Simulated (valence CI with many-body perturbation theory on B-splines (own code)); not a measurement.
# Rf⁹⁹⁺: E2, E3, M2 decay

Calculated by valence CI with perturbative core correlation (CI+MBPT): three valence electrons over a frozen Dirac-Fock core [He], radial functions for each j: 11 s, 11 p, 10 d, 8 f, 5 g, 2 h, with the one-electron correlation potential Σ1 (screened to all orders), the two-electron term Σ2, the three-electron term Σ3, Breit, model QED; selected single and double excitations, second order for the rest, scaled by the run's own slope (own B-spline code, finite nucleus).

No measured spectrum was set against this ion. As an estimate, large intervals hold to a few tenths of a per cent, small ones and those within an open d or f shell to about a per cent.

Lines 51 to 100 of 112 in falling wavelength, among levels below 2872.5 Ry, chosen from the decays that carry over 1 % of a level's rate. Wavelengths and rates use the calculated energies. Electric multipoles are in the length gauge, E1 and E2 with the static RPA response of the core. Weak lines are less certain than strong ones. Lines between different terms over intervals too small for the method are left out, as are lines whose strength nearly cancels. The highest levels of a list are the least certain.

Levels are named by their leading jj configuration (3d3/2^4 stands for four electrons in 3d with j = 3/2), which in mixed levels can hold well under half, so a name can repeat and another be missing. Letters in brackets count levels of one name in rising energy.

```csv
λ vac (nm),Upper,Lower,Type,A (s⁻¹),Branch %
0.04520,(2s 2p3/2 3p3/2) J=1/2 [b],(2s 2p1/2 2p3/2) J=3/2 [b],E2,1.39e+13,2.5
0.04461,(2p1/2 2p3/2 3d3/2) J=5/2 [a],(2s 2p1/2 2p3/2) J=1/2,E2,3.21e+13,2.5
0.04460,(2s 2p1/2 3d3/2) J=3/2 [a],(2s^2 2p1/2) J=1/2,E2,2.97e+13,1.3
0.04458,(2p1/2 2p3/2 3d3/2) J=7/2,(2s 2p1/2 2p3/2) J=3/2 [b],E2,6.37e+13,7.4
0.04454,(2s 2p1/2 3d3/2) J=5/2,(2s^2 2p1/2) J=1/2,E2,8.94e+13,7.2
0.04451,(2p1/2^2 3d3/2) J=3/2,(2s 2p1/2^2) J=1/2,E2,1.19e+14,9.0
0.04450,(2s 2p3/2 3d3/2) J=7/2,(2s^2 2p3/2) J=3/2,E2,8.58e+13,1.1
0.04439,(2p1/2 2p3/2 3d3/2) J=5/2 [a],(2s 2p1/2 2p3/2) J=5/2,E2,3.56e+13,2.8
0.04437,(2s 2p3/2 3d5/2) J=9/2,(2s 2p1/2 2p3/2) J=5/2,M2,9.65e+11,17.2
0.04437,(2s 2p3/2 3d5/2) J=9/2,(2s 2p1/2 2p3/2) J=5/2,E3,1.36e+11,2.4
0.04437,(2p1/2 2p3/2 3d3/2) J=7/2,(2s 2p1/2 2p3/2) J=5/2,E2,4.62e+13,5.4
0.04433,(2p1/2 2p3/2 3d3/2) J=5/2 [a],(2s 2p1/2 2p3/2) J=3/2 [a],E2,4.50e+13,3.5
0.04433,(2p1/2 2p3/2 3d3/2) J=3/2 [b],(2s 2p1/2 2p3/2) J=5/2,E2,9.86e+13,1.0
0.04432,(2p1/2 2p3/2 3d3/2) J=3/2 [a],(2s 2p1/2 2p3/2) J=3/2 [a],E2,8.58e+13,2.8
0.04431,(2s 2p3/2 3d5/2) J=9/2,(2s 2p1/2 2p3/2) J=3/2 [a],E3,2.89e+11,5.2
0.04431,(2p1/2 2p3/2 3d3/2) J=7/2,(2s 2p1/2 2p3/2) J=3/2 [a],E2,9.76e+12,1.1
0.04430,(2p1/2 2p3/2 3d3/2) J=1/2 [a],(2s 2p1/2 2p3/2) J=3/2 [a],E2,1.07e+14,4.8
0.04430,(2p1/2 2p3/2 3d3/2) J=1/2 [b],(2s 2p1/2 2p3/2) J=5/2,E2,1.15e+14,1.2
0.04379,(2p1/2 2p3/2 3d5/2) J=3/2 [a],(2s 2p1/2 2p3/2) J=1/2,E2,5.25e+13,1.0
0.04372,(2s 2p1/2 3d5/2) J=5/2 [b],(2s^2 2p1/2) J=1/2,E2,1.23e+14,1.9
0.04371,(2p1/2^2 3d5/2) J=5/2,(2s 2p1/2^2) J=1/2,E2,1.19e+14,1.8
0.04371,(2s 2p3/2 3d5/2) J=5/2 [a],(2s^2 2p3/2) J=3/2,E2,7.22e+13,1.3
0.04371,(2p1/2 2p3/2 3d5/2) J=1/2,(2s 2p1/2 2p3/2) J=3/2 [b],E2,1.03e+14,1.4
0.04370,(2s 2p1/2 3d5/2) J=3/2,(2s^2 2p1/2) J=1/2,E2,1.39e+14,2.2
0.04368,(2s 2p3/2 3d5/2) J=3/2 [a],(2s^2 2p3/2) J=3/2,E2,1.45e+14,2.5
0.04363,(2s 2p3/2 3d5/2) J=1/2,(2s^2 2p3/2) J=3/2,E2,1.46e+14,2.1
0.04362,(2p1/2 2p3/2 3d5/2) J=7/2 [a],(2s 2p1/2 2p3/2) J=5/2,E2,8.02e+12,1.4
0.04360,(2p1/2 2p3/2 3d5/2) J=9/2,(2s 2p1/2 2p3/2) J=5/2,E2,1.22e+14,24.3
0.04356,(2p1/2 2p3/2 3d5/2) J=7/2 [a],(2s 2p1/2 2p3/2) J=3/2 [a],E2,1.11e+14,19.1
0.04351,(2s 2p3/2 3d5/2) J=7/2 [b],(2s^2 2p3/2) J=3/2,E2,8.79e+13,3.6
0.04128,(2p1/2^2 5f5/2) J=5/2,(2p1/2^2 2p3/2) J=3/2,E2,8.78e+12,1.1
0.04127,(2s 2p1/2 5f7/2) J=7/2 [a],(2s 2p1/2 2p3/2) J=3/2 [b],E2,1.05e+13,1.4
0.04124,(2s^2 5p3/2) J=3/2,(2s^2 2p3/2) J=3/2,E2,2.27e+12,1.2
0.04121,(2s 2p1/2 5f7/2) J=5/2,(2s 2p1/2 2p3/2) J=1/2,E2,2.52e+13,3.3
0.04121,(2p1/2^2 5f7/2) J=7/2,(2p1/2^2 2p3/2) J=3/2,E2,3.69e+13,4.9
0.04121,(2s 2p1/2 5f7/2) J=7/2 [b],(2s 2p1/2 2p3/2) J=3/2 [b],E2,2.12e+13,2.8
0.04121,(2s 2p1/2 5f7/2) J=5/2,(2s 2p1/2 2p3/2) J=3/2 [b],E2,8.19e+12,1.1
0.04105,(2s^2 5f5/2) J=5/2,(2s^2 2p3/2) J=3/2,E2,8.65e+12,1.0
0.04103,(2s 2p1/2 5f7/2) J=7/2 [a],(2s 2p1/2 2p3/2) J=3/2 [a],E2,2.62e+13,3.4
0.04103,(2s 2p1/2 5f7/2) J=9/2,(2s 2p1/2 2p3/2) J=5/2,E2,3.62e+13,4.7
0.04103,(2s 2p1/2 5f7/2) J=7/2 [b],(2s 2p1/2 2p3/2) J=5/2,E2,8.14e+12,1.1
0.04098,(2s^2 5f7/2) J=7/2,(2s^2 2p3/2) J=3/2,E2,3.64e+13,4.7
0.03615,(2s 2p1/2 4p3/2) J=5/2,(2s 2p1/2^2) J=1/2,E2,5.97e+12,2.7
0.03600,(2s^2 4p3/2) J=3/2,(2s^2 2p1/2) J=1/2,E2,7.34e+12,3.3
0.03592,(2s 2p1/2 4f5/2) J=5/2 [a],(2s 2p1/2^2) J=1/2,E2,2.21e+13,1.5
0.03588,(2s 2p1/2 4f5/2) J=5/2 [b],(2s 2p1/2^2) J=1/2,E2,2.94e+13,1.9
0.03588,(2s 2p1/2 4f5/2) J=3/2,(2s 2p1/2^2) J=1/2,E2,5.11e+13,3.3
0.03573,(2s^2 4f5/2) J=5/2,(2s^2 2p1/2) J=1/2,E2,4.07e+13,2.7
0.03561,(2s 2p1/2 4d3/2) J=5/2,(2s^2 2p1/2) J=1/2,E2,2.08e+13,2.2
0.03560,(2p1/2^2 4d3/2) J=3/2,(2s 2p1/2^2) J=1/2,E2,2.73e+13,2.8
```

Cost: the calculation behind this needed 70 s (wall time) on one thread of Arm Neoverse V2. The host was shared with other jobs, which can slow a run.
